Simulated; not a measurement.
Isolated molecules relaxed with PBE0-D4/def2-TZVP; ΔE leaves out vibrations. CCSD(T)/CBS is the MP2 limit (def2-TZVPP, def2-QZVPP) plus CCSD(T) − MP2 in def2-TZVPP, frozen cores. This one scheme is used for every species. Functionals use def2-TZVPP. B3LYP here is the variant with VWN-RPA as its local correlation; programs differ in this. Each species was taken in one conformer, which may not be the lowest.

Reaction (ligand exchange at the Si–N bond): `CN[SiH]([SiH3])Cl` + `BO` → `BO[SiH]([SiH3])Cl` + CH₃NH₂

```csv
level,ΔE (kcal/mol)
ωB97M-V,-5.0
B2PLYP,-6.2
r2SCAN,-5.3
PBE0,-4.8
B3LYP,-6.5
HF/def2-TZVPP,-9.5
SCS-MP2/def2-TZVPP,-6.0
HF/def2-QZVPP,-9.8
```

(1) What does CCSD(T)/CBS give? (Best estimate.)

Largest T1 diagnostic among the species: 0.014.

## Answers

(1) The program gave: -5.5 kcal/mol. The listed levels differ from it by 0.5, -0.7, 0.2, 0.7, -1.0, -4.0, -0.5, -4.3 kcal/mol.

In def2-TZVPP, CCSD(T) changes the Hartree–Fock value by +4.1 kcal/mol (the triples alone add +0.6 kcal/mol) and MP2 changes it by +4.5 kcal/mol. From PBE to PBE0 (25 % exact exchange), in def2-TZVPP and without D4, ΔE moves by −0.8 kcal/mol.

CCSD(T)/CBS has its own doubt, a few kJ/mol and more with outer-core shells, so smaller differences from it don't rank the levels.

Wall times of runs on species here (5 to 13 atoms): PBE0-D4/def2-TZVPP single point (4 runs), 0.65 to 4.2 s each; CCSD(T)/def2-TZVPP single point (4 runs), 2.5 s to 3.3 min each. They ran on 2 to 4 threads of Arm Neoverse V1 or Intel Xeon Platinum 8581C (where recorded). Some hosts were shared with other jobs. The program was a development build.
